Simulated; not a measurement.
Results of a calculation; reference values are marked as such.
Species: Lr. Configuration: [Rn] 5f14 7s2 7p1.

Code: a radial shooting solver on a logarithmic mesh with Libxc functionals. Model: Dirac Kohn-Sham, PBE, spin-unpolarised, spherical densities, point nucleus; open shells are shared between the two j in proportion to 2j + 1.

Energy parts (eV):
total: -1028195.16
kinetic: 1367492.80
electron-nucleus: -2755721.26
Hartree: 376233.93
exchange-correlation: -16200.62

Orbitals (lengths in bohr, moments of r in powers of bohr):
orbital      occ.  eigenvalue (eV)      <r^2>      <r>
1s1/2           2        -153850.2  0.0001856  0.01138
2s1/2           2        -30055.07   0.002683  0.04689
2p1/2           2        -29055.66   0.001798  0.03730
2p3/2           4        -22209.35   0.002953  0.04918
3s1/2           2        -7847.729    0.01752   0.1231
3p1/2           2        -7399.023    0.01556   0.1149
3p3/2           4        -5775.076    0.02157   0.1361
3d3/2           4        -5108.669    0.01595   0.1165
3d5/2           6        -4805.243    0.01750   0.1225
4s1/2           2        -2126.357    0.07953   0.2651
4p1/2           2        -1918.797    0.07830   0.2619
4p3/2           4        -1472.113     0.1035   0.3018
4d3/2           4        -1156.609     0.1000   0.2947
4d5/2           6        -1079.029     0.1075   0.3059
4f5/2           6        -663.3247    0.09573   0.2873
4f7/2           8        -641.3988    0.09914   0.2926
5s1/2           2        -499.0273     0.3204   0.5351
5p1/2           2        -412.3172     0.3399   0.5499
5p3/2           4        -293.7175     0.4501   0.6331
5d3/2           4        -169.9293     0.5361   0.6869
5d5/2           6        -152.6315     0.5806   0.7148
5f5/2           6         -15.3970      1.159   0.9759
5f7/2           8         -12.7460      1.253    1.011
6s1/2           2         -73.0314      1.539    1.173
6p1/2           2         -46.7519      1.906    1.301
6p3/2           4         -28.2425      2.840    1.585
6d3/2           0          -3.3917      9.113    2.734
6d5/2           0          -2.6101      11.25    3.026
7s1/2           2          -6.5245      12.60    3.334
7p1/2    0.333333          -2.7205      22.46    4.416
7p3/2    0.666667          -1.6470      35.49    5.545

The highest occupied level is 7p3/2 at -1.647 eV. The configuration is held as typed, so some empty levels lie below it. The density falls to 0.001 e/bohr^3 at r = 5.25 bohr.

Timing: the run behind this took 0.26 s of wall time on one thread (processor not recorded).
